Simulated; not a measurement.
Reactions of `[SH][Au]`.

Isolated molecules relaxed with PBE0-D4/def2-TZVP; ΔE leaves out vibrations. CCSD(T)/CBS is the MP2 limit (def2-TZVPP, def2-QZVPP) plus CCSD(T) − MP2 in def2-TZVPP, frozen cores. This one scheme is used for every species, atoms too. Functionals use def2-TZVPP. Open shells (•) are unrestricted, without spin–orbit coupling. Spin–orbit coupling would lower the free atoms: a little for S. Elements past krypton have def2 core potentials. Bonds to Au, Ge are less sure, by a few kJ/mol each and by 10 to 20 or more in all where they break to atoms, as the def2 sets lack core-valence functions. Scalar relativity is left out up to krypton. One conformer a species, not always the lowest.

```tsv
reaction	PBE-D4 (kJ/mol)
`[SH][Au]` + H₂ → `[AuH]` + H₂S	9
`[SH][Au]` → Au• + H• + S•	643
`[SH][Au]` + H₂O → `[OH][Au]` + H₂S	144
`[SH][Au]` + CH₃OH → `C[O][Au]` + H₂S	137
`[SH][Au]` → Au• + `[SH]`•	274
`[SH][Au]` + `F[SiH](Cl)[GeH3]` → `[Cl][Au]` + `F[SiH](S)[GeH3]`	59
`[SH][Au]` + `CNC` → `C[N](C)[Au]` + H₂S	103
`[SH][Au]` + H–F → `[F][Au]` + H₂S	155
`[SH][Au]` + HCl → `[Cl][Au]` + H₂S	29
```

Q: Give the CCSD(T)/CBS values in the same order. (Best estimate.)

A: Computed: 9, 637, 156, 154, 271, 60, 112, 168, 25 kJ/mol.

Largest T1 diagnostic: 0.033, for `C[O][Au]`, so its coupled-cluster energy is less sure.

Wall times of runs on species here (2 to 10 atoms): PBE-D4/def2-TZVPP single point (17 runs), 0.1 to 2.7 s each; MP2/def2-QZVPP single point (5 runs), 9 to 22 s each. They ran on 2 to 4 threads of various AMD EPYC and Arm Neoverse processors (where recorded). Some hosts were shared with other jobs. The program was a development build.
